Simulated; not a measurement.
Program: an electronic-structure code. Geometries: PBE0-D4/def2-TZVP. ΔE: electronic, gas phase. CCSD(T)/CBS adds triple-zeta CCSD(T) − MP2 to the extrapolated MP2 energy (def2 sets, frozen cores). DFT in def2-TZVPP. B3LYP here is the variant with VWN-RPA as its local correlation; programs differ in this. Each species was taken in one conformer, which may not be the lowest.

Reaction (ligand exchange at a B–C bond): `C=C(F)BC` + `O[SiH2][SiH3]` → `CBO[SiH2][SiH3]` + `C=CF`

`C=C(F)BC`:

Cartesian coordinates in Å:
```
C -1.632 0.163 -0.681
C -0.770 0.915 0.001
F -1.153 2.175 0.314
B 0.642 0.488 0.475
C 1.248 -0.919 0.216
H -1.361 -0.849 -0.949
H -2.606 0.534 -0.980
H 1.284 1.303 1.074
H 2.206 -0.809 -0.307
H 1.512 -1.376 1.178
H 0.629 -1.623 -0.341
```

`O[SiH2][SiH3]`:

Z-matrix (Å, degrees):
```
Si
Si 1 2.347
O 1 1.654 2 112.4
H 1 1.484 2 110.6 3 117.6
H 1 1.493 2 108.5 3 -123.5
H 2 1.489 1 110.0 3 177.8
H 2 1.491 1 110.1 3 58.6
H 2 1.488 1 111.4 3 -61.5
H 3 0.958 1 117.6 2 -58.8
```

`CBO[SiH2][SiH3]`:

Cartesian coordinates in Å:
```
C 0.785 1.884 -0.356
B 0.207 1.503 1.048
O 0.031 0.226 1.468
Si 0.321 -1.258 0.787
Si -1.224 -1.723 -0.913
H 1.111 1.045 -0.975
H 1.626 2.576 -0.239
H 0.027 2.446 -0.914
H -0.122 2.361 1.825
H 1.709 -1.319 0.248
H 0.204 -2.253 1.883
H -1.098 -0.733 -2.017
H -2.613 -1.674 -0.385
H -0.964 -3.084 -1.459
```

`C=CF`:

```xyz
6

C     0.317    0.618    0.094
C    -0.340   -0.510   -0.069
F     0.274   -1.659   -0.369
H     1.394    0.667   -0.008
H    -0.231    1.518    0.335
H    -1.414   -0.635    0.016
```

CCSD(T)/CBS gives -27.3 kcal/mol.

Q: Another level gave -26.9 kcal/mol. Which?
A. CAM-B3LYP/def2-TZVPP
B. B3LYP/def2-TZVPP
C. BHLYP-D4/def2-TZVPP
D. PBE-D4/def2-TZVPP

A: B. B3LYP -26.9, PBE-D4 -25.7, CAM-B3LYP -27.9, BHLYP-D4 -28.9 kcal/mol.

Largest T1 diagnostic among the species: 0.013.

The D4 term adds −1.0 kcal/mol with B3LYP and −0.6 kcal/mol with PBE0; it sums over pairs of atoms, weighted by their polarisabilities, and B3LYP, whose exchange is more repulsive, gets the larger term. From PBE to PBE0 (25 % exact exchange), in def2-TZVPP and without D4, ΔE moves by −0.8 kcal/mol.

CCSD(T)/CBS has its own doubt, a few kJ/mol and more with outer-core shells, so smaller differences from it don't rank the levels.

Wall times of runs on species here (6 to 14 atoms): PBE-D4/def2-TZVPP single point (4 runs), 1.1 to 3.7 s each on 2 to 4 threads; BHLYP-D4/def2-TZVPP single point (4 runs), 1.1 to 5.5 s each on 2 to 4 threads; PBE0-D4/def2-TZVPP single point (4 runs), 1.1 to 5.5 s each on 2 to 4 threads; PBE0-D4/def2-TZVP relaxation (4 runs), 8 s to 3.9 min each on 2 to 4 threads; CCSD(T)/def2-TZVPP single point (4 runs), 2.4 s to 18 min each on 2 to 4 threads, plus one NVIDIA H100 GPU for one of the runs; PBE0-D4/def2-TZVP vibrational analysis (4 runs), 30 s to 4.1 min each on 2 to 4 threads. They ran on various AMD EPYC, Arm Neoverse and Intel Xeon processors (where recorded). Some hosts and some GPUs were shared, and the program was a development build.
